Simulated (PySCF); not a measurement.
Several molecules and their computed UV-vis stick spectra, shuffled. Computed, not measured: TDDFT PBE0/def2-SVPD, vertical, gas phase, core orbitals frozen in the response in PySCF 2.14.0, density-fitted response routines. Geometries: PBE0-D3(BJ)/def2-SVP; one conformer of each isolated species. Triplets are in the Tamm–Dancoff approximation. Relativistic effects are left out although some hold elements past zinc.

A. `C[C](C)(C)[AlH2]`
B. `O=C1OC[C@H](F)O1`
C. `C#CC1=CC(F)=CC(Br)=C1`

Lowest singlet levels (six at most, fewer where fewer were computed) with oscillator strengths:

1. 7.12 eV (f 0.000); 8.35 eV (f 0.010); 8.50 eV (f 0.022); 8.79 eV (f 0.130); 8.98 eV (f 0.038); 9.15 eV (f 0.022); T1 6.59 eV
2. 4.76 eV (f 0.022); 5.13 eV (f 0.244); 5.27 eV (f 0.000); 5.67 eV (f 0.000); 5.78 eV (f 0.374); 5.92 eV (f 0.000); T1 3.43 eV
3. 4.22 eV (f 0.001); 5.38 eV (f 0.000); 6.26 eV (f 0.000); 6.81 eV (f 0.002 summed over 2 states); 6.90 eV (f 0.122); 7.12 eV (f 0.201); T1 3.91 eV

Task: Match each spectrum to its molecule.

Result: 1 = B, 2 = C, 3 = A.
- A: S1 at 4.22 eV, HOMO→LUMO (99%); Löwdin shares by element: HOMO carbon 51% or more, aluminium 19% (atoms not listed hold the other 30%); LUMO aluminium 58%, hydrogen 20% or more, carbon 6% or more (atoms not listed hold the other 16%); HOMO -6.95 and LUMO -1.35 eV.
- B: S1 at 7.12 eV, HOMO→LUMO+1 (64%), HOMO→LUMO (24%); Löwdin shares by element: HOMO oxygen 84%, carbon 10% or more; LUMO carbon 47%, hydrogen 14% or more (atoms not listed hold the other 39%); HOMO -9.24 and LUMO 0.17 eV.
- C: S1 at 4.76 eV, HOMO-1→LUMO (66%), HOMO→LUMO+1 (25%); Löwdin shares by element: HOMO carbon 46% or more, bromine 12% (atoms not listed hold the other 42%); LUMO carbon 58% or more (atoms not listed hold the other 42%); HOMO -7.34 and LUMO -1.66 eV; point group Cs, 3 of its 6 listed states under f = 0.0005.

Run times: 3 timed runs behind this (TDDFT PBE0/def2-SVPD; inputs of 10 to 16 atoms) took 60 s to 8.7 min of wall time each, on one thread (processor not recorded).
